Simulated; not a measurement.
Coupled-cluster diagnostics for Cs₃H₃⁻.

Geometry of the doublet (r2SCAN-D4/def2-TZVPD):

```xyz
6

Cs    1.947   -1.577   -1.561
Cs   -0.873    2.651   -0.969
Cs   -1.073   -1.070    2.520
H     0.934    0.933   -2.204
H    -1.703    1.383    1.366
H     0.769   -2.320    0.849
```

In the def2 sets Cs takes a core potential; there is no spin–orbit coupling. Correlated methods freeze no core orbitals; core or outer-core shells of Cs are correlated, in sets that lack core-valence functions. Another isomer (doublet) lies 0.54 eV lower at PBE0-D4/def2-TZVPD; other spin states weren't run for this one.

**Question.** Estimate the CCSD(T) correlation energy, the shares of MP2 and (T), T1 and the reference's ⟨S²⟩ for: charge -1, doublet, own geometry in def2-TZVPD; and the rough time on 4 threads of Arm Neoverse V2 on a shared host.

**Answer.** 
```csv
state,basis,correlation (eV),MP2 share (%),(T) share (%),T1,⟨S²⟩ (pure),wall time,remarks
"charge -1, doublet, own geometry",def2-TZVPD,-11.725,88.8,1.4,0.044,0.75 (0.75),95 s,HOMO above zero
```
Customary marks for T1 are 0.02 (closed shells), 0.045 (open shells) and about 0.05 (3d metals). T1 exceeds 0.02 in 1 of 1 rows and 0.045 in 0; the higher it lies, the less the single-reference result can be trusted.
